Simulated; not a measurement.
Program: an electronic-structure code.

input.yaml

```yaml
crystal:
  periodic: [false, false, false]
  atoms:
    - { symbol: B, position_ang: [0.865887, 2.013271, -1.898218] }
    - { symbol: Si, position_ang: [1.578608, 1.191373, -0.29538] }
    - { symbol: Si, position_ang: [0.792323, -0.944142, -0.370734] }
    - { symbol: B, position_ang: [1.355069, -1.951641, 1.163899] }
    - { symbol: Al, position_ang: [-1.515053, -0.950357, -0.212428] }
    - { symbol: C, position_ang: [-2.411451, 0.120955, 1.10575] }
    - { symbol: H, position_ang: [-0.244483, 2.416165, -1.932018] }
    - { symbol: H, position_ang: [1.464627, 2.030891, -2.915965] }
    - { symbol: H, position_ang: [1.074675, 1.807466, 0.9261] }
    - { symbol: H, position_ang: [3.034548, 1.185454, -0.229876] }
    - { symbol: H, position_ang: [1.211673, -1.569314, -1.621329] }
    - { symbol: H, position_ang: [1.342828, -1.481243, 2.246438] }
    - { symbol: H, position_ang: [1.623384, -3.099315, 1.089357] }
    - { symbol: H, position_ang: [-2.326068, -1.812305, -1.159213] }
    - { symbol: H, position_ang: [-3.072908, -0.497079, 1.73908] }
    - { symbol: H, position_ang: [-3.062268, 0.873479, 0.624713] }
    - { symbol: H, position_ang: [-1.730291, 0.665942, 1.779925] }
basis:
  gaussian: { orbitals: STO-3G }
hamiltonian:
  xc: pbe
neb:
  order_check: false
  images: 5
  f_tol: 0.05
  max_iterations: 8
  initial_path: idpp
  optimiser: lbfgs
  climbing: true
  final_atoms:
    - { symbol: B, position_ang: [0.865887, 2.013271, -1.898218] }
    - { symbol: Si, position_ang: [1.578608, 1.191373, -0.29538] }
    - { symbol: Si, position_ang: [0.792323, -0.944142, -0.370734] }
    - { symbol: B, position_ang: [1.355069, -1.951641, 1.163899] }
    - { symbol: Al, position_ang: [-1.515053, -0.950357, -0.212428] }
    - { symbol: C, position_ang: [-2.411451, 0.120955, 1.10575] }
    - { symbol: H, position_ang: [-0.244483, 2.416165, -1.932018] }
    - { symbol: H, position_ang: [1.464627, 2.030891, -2.915965] }
    - { symbol: H, position_ang: [1.074675, 1.807466, 0.9261] }
    - { symbol: H, position_ang: [3.034548, 1.185454, -0.229876] }
    - { symbol: H, position_ang: [1.211673, -1.569314, -1.621329] }
    - { symbol: H, position_ang: [1.342828, -1.481243, 2.246438] }
    - { symbol: H, position_ang: [1.623384, -3.099315, 1.089357] }
    - { symbol: H, position_ang: [-2.326068, -1.812305, -1.159213] }
    - { symbol: H, position_ang: [-3.072908, -0.497079, 1.73908] }
    - { symbol: H, position_ang: [-3.062268, 0.873479, 0.624713] }
    - { symbol: H, position_ang: [-1.730291, 0.665942, 1.779925] }
```

Command:

```bash
$ dft run input.yaml --threads 1 --pin off --max-ram 2048MiB --backend cpu --events-out ev --progress --plain --runs-dir out
```

Problem. What does the program answer?

Solution. The input was rejected before any iteration.

```
Error: invalid value for `neb.final_atoms`: is identical to crystal.atoms — the two endpoints must differ for a path to exist
```

Cost: the PBE/STO-3G path search behind this (17 atoms in its input) lasted 0.03 s of wall time on one thread of Arm Neoverse V1. The host was shared, and the program was a development build.
